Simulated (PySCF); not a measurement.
AlCl₂FH₂O, neutral, multiplicity 1. Atoms are numbered in the order given.

```xyz
7

Al     0.2644    -0.0915    -0.0569
F      1.7467    -0.8730    -0.0575
Cl    -0.2505     0.9755     1.6919
Cl    -0.4537     0.6098    -1.8925
O     -0.7354    -1.7236     0.3752
H     -1.1796    -1.6384     1.2346
H     -0.1235    -2.4759     0.4303
```

Geometry optimised at ωB97X-D3(BJ)/def2-SVP.

Computed with PBE/def2-TZVP (PySCF).

The molecule is in vacuum.

The total energy is -1338.78606 hartree and the highest occupied level is -7.42 eV. The lowest empty level is -1.74 eV. The orbital gap is 5.68 eV and the dipole moment is 4.96 D. The quadrupole, principal values (traceless, Buckingham form, about the centre of nuclear charge) is -9.69, -6.97, 16.66 D·Å. The mean static polarisability comes out as 52.5 bohr³ (7.78 Å³) and the polarisability, principal values is 45.2, 51.7, 60.5 bohr³.
